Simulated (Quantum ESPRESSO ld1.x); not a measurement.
These are the eigenvalues of the occupied orbitals of an atom or ion with whole-number occupations (Ry). Calculated with ld1.x of Quantum ESPRESSO 7.5: scalar-relativistic Kohn-Sham, LDA (Slater exchange, Perdew-Wang correlation), spin-polarised, spherical densities, point nucleus.

1s up: -7092.8725
1s down: -7092.8712
2s up: -1323.5624
2s down: -1323.5139
2p up: -1132.6784
2p down: -1132.6368
3s up: -357.0727
3s down: -356.8956
3p up: -302.9156
3p down: -302.7333
3d up: -250.3139
3d down: -250.1570
4s up: -117.0468
4s down: -116.7738
4p up: -99.0344
4p down: -98.7710
4d up: -79.1196
4d down: -78.8529
4f up: -57.4854
4f down: -57.1956
5s up: -52.1364
5s down: -51.7723
5d up: -38.3063

Which element is it, and in what charge state? The configuration may be excited. Open shells, if any, are filled with parallel spins first.

Answer. Z = 85, astatine, charge +23: At23+ in [Kr] 4d10 4f12 5s2 5d2. The list shows which subshells hold electrons but not how many an open one holds; the 1s level, -3546.4 hartree, gives Z - s = 84.2 by -(Z - s)^2/2, which with screening and relativity narrows Z to a few neighbours, and the depths of the outer levels then fix element, charge and occupations together.

The calculation behind this took 0.79 s of wall time on one thread (processor not recorded).
